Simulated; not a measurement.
Ionisation ladder of uranium, from U44+ to U65+. Each ion is in the ground configuration listed by NIST, and IE = E(next ion) - E(this ion). Calculated with a radial shooting solver on a logarithmic mesh with Libxc functionals: scalar-relativistic Kohn-Sham, PBE, spin-unpolarised, spherical densities, point nucleus.

| species | configuration | E (hartree) | IE, Delta-SCF (eV) | -e(HOMO) (eV) | HOMO | <r> HOMO (bohr) | IE, NIST (eV) | kind | error (eV) |
|---|---|---|---|---|---|---|---|---|---|
| U44+ | [Kr] 4d10 4f2 | -26766.2095 | 2133.3 | 2096.2 | 4f | 0.300 | 2140 | theory | -6.7 |
| U45+ | [Kr] 4d10 4f1 | -26687.8116 | 2209.8 | 2172.1 | 4f | 0.297 | 2220 | theory | -10.2 |
| U46+ | [Kr] 4d10 | -26606.6046 | 2603.6 | 2569.8 | 4d | 0.318 | 2578 | theory | +25.6 |
| U47+ | [Kr] 4d9 | -26510.9241 | 2675.6 | 2641.5 | 4d | 0.317 | 2646 | theory | +29.6 |
| U48+ | [Kr] 4d8 | -26412.5980 | 2748.2 | 2713.8 | 4d | 0.315 | 2718 | theory | +30.2 |
| U49+ | [Kr] 4d7 | -26311.6051 | 2821.3 | 2786.7 | 4d | 0.313 | 2794 | theory | +27.3 |
| U50+ | [Kr] 4d6 | -26207.9244 | 2895.0 | 2860.1 | 4d | 0.311 | 2867 | theory | +28.0 |
| U51+ | [Kr] 4d5 | -26101.5351 | 2969.3 | 2934.1 | 4d | 0.309 | 2938 | theory | +31.3 |
| U52+ | [Kr] 4d4 | -25992.4170 | 3044.1 | 3008.6 | 4d | 0.308 | 3073 | theory | -28.9 |
| U53+ | [Kr] 4d3 | -25880.5500 | 3119.4 | 3083.7 | 4d | 0.306 | 3147 | theory | -27.6 |
| U54+ | [Kr] 4d2 | -25765.9148 | 3195.2 | 3159.3 | 4d | 0.304 | 3228 | theory | -32.8 |
| U55+ | [Kr] 4d1 | -25648.4923 | 3271.6 | 3235.4 | 4d | 0.303 | 3301 | theory | -29.4 |
| U56+ | [Kr] | -25528.2645 | 3688.4 | 3653.3 | 4p | 0.304 | 3602 | theory | +86.4 |
| U57+ | [Ar] 3d10 4s2 4p5 | -25392.7174 | 3764.5 | 3729.3 | 4p | 0.303 | 3675 | theory | +89.5 |
| U58+ | [Ar] 3d10 4s2 4p4 | -25254.3743 | 3840.8 | 3805.4 | 4p | 0.302 | 3753 | theory | +87.8 |
| U59+ | [Ar] 3d10 4s2 4p3 | -25113.2275 | 3917.2 | 3881.8 | 4p | 0.301 | 3827 | theory | +90.2 |
| U60+ | [Ar] 3d10 4s2 4p2 | -24969.2715 | 3993.8 | 3958.2 | 4p | 0.299 | 4214 | theory | -220.2 |
| U61+ | [Ar] 3d10 4s2 4p1 | -24822.5030 | 4070.4 | 4034.7 | 4p | 0.298 | 4299 | theory | -228.6 |
| U62+ | [Ar] 3d10 4s2 | -24672.9191 | 4541.0 | 4503.3 | 4s | 0.285 | 4513 | theory | +28.0 |
| U63+ | [Ar] 3d10 4s1 | -24506.0421 | 4621.7 | 4583.6 | 4s | 0.284 | 4598 | semi-emp. | +23.7 |
| U64+ | [Ar] 3d10 | -24336.1960 | 7475.7 | 7394.4 | 3d | 0.134 | 7393 | theory | +82.7 |
| U65+ | [Ar] 3d9 | -24061.4679 | 7649.1 | 7567.0 | 3d | 0.133 | 7550 | theory | +99.1 |

Reference values: NIST Atomic Spectra Database (exp. = measured, semi-emp. = semi-empirical, theory = theoretical value adopted there). The ionisation energy per charge of the ion left behind rises most, in proportion, at U64+ ([Ar] 3d10), from 72.215 to 115.01 eV. Spin polarisation and multiplet splitting are left out, so open shells lie too high by an amount that depends on their filling. Spin-orbit splitting is averaged out at the scalar-relativistic level.

Beside tabulated values, note that spin-unpolarised runs miss the spin-polarisation part of the exchange energy of open shells, and scalar-relativistic runs lack spin-orbit coupling.

Time and hardware: 23 timed runs behind this took 0.09 to 0.13 s of wall time each (median 0.12 s), on one thread (processor not recorded).
